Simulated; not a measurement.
Results of a calculation; reference values are marked as such.
The mean radii <r> (bohr) of the occupied orbitals of an atom or ion are listed with their occupations. Level of theory: Dirac Kohn-Sham, PBE, spin-unpolarised, spherical densities, finite nucleus; Fermi nuclear charge, rms radius of each element as measured or else 0.836 A^(1/3) + 0.57 fm (a radial shooting solver on a logarithmic mesh with Libxc functionals).

orbital  occ.      <r>
1s1/2       2  0.01035
2s1/2       2  0.04245
2p1/2       2  0.03319
2p3/2       4  0.04605
3s1/2       2   0.1121
3p1/2       2   0.1038
3p3/2       4   0.1267
3d3/2       4   0.1082
3d5/2       6   0.1145
4s1/2       2   0.2407
4p1/2       2   0.2364
4p3/2       4   0.2786
4d3/2       4   0.2703
4d5/2       6   0.2818
4f5/2       6   0.2615
4f7/2       8   0.2669
5s1/2       2   0.4794
5p1/2       2   0.4885
5p3/2       4   0.5731
5d3/2       4   0.6109
5d5/2       6   0.6372
6s1/2       2    1.003
6p1/2       2    1.082
5f5/2       6   0.7681
5f7/2       8   0.7877
6p3/2       4    1.330
7s1/2       2    2.709
6d3/2       4    1.899
6d5/2       3    2.090

Name the element and its charge. Open shells, if any, fill j = l - 1/2 first.

Answer. Z = 109, meitnerium, charge 0: Mt in [Rn] 5f14 6d7 7s2. The 1s radius gives Z: for a bare nucleus <r> = (2 gamma + 1)/(2Z) with gamma = sqrt(1 - (Z/c)^2), 0.01015 bohr for Z = 109, and screening makes it slightly larger (0.01035 here). The occupations add up to 109, and the charge is Z minus that.

Cost: the run behind this needed 3.6 s on one thread (processor not recorded).
